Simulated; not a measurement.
All-electron atom: the neodymium ion Nd+ in [Kr] 4d10 4f(5/2: 4, 7/2: 0) 5s2 5p(1/2: 2, 3/2: 3) 6s2 (not the ground configuration).

Method: Dirac Kohn-Sham, PBE, spin-unpolarised, spherical densities, finite nucleus; Fermi nuclear charge, rms radius 4.9123 fm; computed with a radial shooting solver on a logarithmic mesh with Libxc functionals.

Energy parts (hartree):
total: -9628.4334
kinetic: 10382.6810
electron-nucleus: -23503.3905
Hartree: 3715.0263
exchange-correlation: -222.7501

Orbitals (lengths in bohr, moments of r in powers of bohr; <r^-3> diverges for s and p1/2):
[
 {"orbital": "1s1/2", "occ.": "2", "eigenvalue (hartree)": "-1593.748", "<r^-3>": "-", "<r^2>": "0.0007600"},
 {"orbital": "2s1/2", "occ.": "2", "eigenvalue (hartree)": "-257.9877", "<r^-3>": "-", "<r^2>": "0.01197"},
 {"orbital": "2p1/2", "occ.": "2", "eigenvalue (hartree)": "-244.1048", "<r^-3>": "-", "<r^2>": "0.008750"},
 {"orbital": "2p3/2", "occ.": "4", "eigenvalue (hartree)": "-224.9922", "<r^-3>": "7951", "<r^2>": "0.01000"},
 {"orbital": "3s1/2", "occ.": "2", "eigenvalue (hartree)": "-56.25991", "<r^-3>": "-", "<r^2>": "0.08094"},
 {"orbital": "3p1/2", "occ.": "2", "eigenvalue (hartree)": "-50.32878", "<r^-3>": "-", "<r^2>": "0.07596"},
 {"orbital": "3p3/2", "occ.": "4", "eigenvalue (hartree)": "-46.51313", "<r^-3>": "1633", "<r^2>": "0.08332"},
 {"orbital": "3d3/2", "occ.": "4", "eigenvalue (hartree)": "-36.18210", "<r^-3>": "270.2", "<r^2>": "0.06758"},
 {"orbital": "3d5/2", "occ.": "6", "eigenvalue (hartree)": "-35.35723", "<r^-3>": "244.0", "<r^2>": "0.06966"},
 {"orbital": "4s1/2", "occ.": "2", "eigenvalue (hartree)": "-11.49083", "<r^-3>": "-", "<r^2>": "0.4167"},
 {"orbital": "4p1/2", "occ.": "2", "eigenvalue (hartree)": "-9.25270", "<r^-3>": "-", "<r^2>": "0.4432"},
 {"orbital": "4p3/2", "occ.": "4", "eigenvalue (hartree)": "-8.42663", "<r^-3>": "354.5", "<r^2>": "0.4839"},
 {"orbital": "4d3/2", "occ.": "4", "eigenvalue (hartree)": "-4.74865", "<r^-3>": "48.86", "<r^2>": "0.5718"},
 {"orbital": "4d5/2", "occ.": "6", "eigenvalue (hartree)": "-4.60282", "<r^-3>": "43.62", "<r^2>": "0.5883"},
 {"orbital": "4f5/2", "occ.": "4", "eigenvalue (hartree)": "-0.44659", "<r^-3>": "5.125", "<r^2>": "1.469"},
 {"orbital": "4f7/2", "occ.": "0", "eigenvalue (hartree)": "-0.43125", "<r^-3>": "4.959", "<r^2>": "1.513"},
 {"orbital": "5s1/2", "occ.": "2", "eigenvalue (hartree)": "-1.85681", "<r^-3>": "-", "<r^2>": "2.391"},
 {"orbital": "5p1/2", "occ.": "2", "eigenvalue (hartree)": "-1.24977", "<r^-3>": "-", "<r^2>": "3.021"},
 {"orbital": "5p3/2", "occ.": "3", "eigenvalue (hartree)": "-1.13306", "<r^-3>": "49.67", "<r^2>": "3.340"},
 {"orbital": "6s1/2", "occ.": "2", "eigenvalue (hartree)": "-0.35359", "<r^-3>": "-", "<r^2>": "15.91"}
]

The highest occupied level is 6s1/2 at -9.622 eV. The configuration is held as typed, so some empty levels lie below it. The electron density at the nucleus is 4.537e+05 e/bohr^3. The density falls to 0.001 e/bohr^3 at r = 5.02 bohr. Summed over all electrons, <r^2> = 69.43 bohr^2, which gives a Langevin (diamagnetic) susceptibility term of -55 x 10^-6 cm^3/mol.

The run behind this took 0.12 s on one thread (processor not recorded).
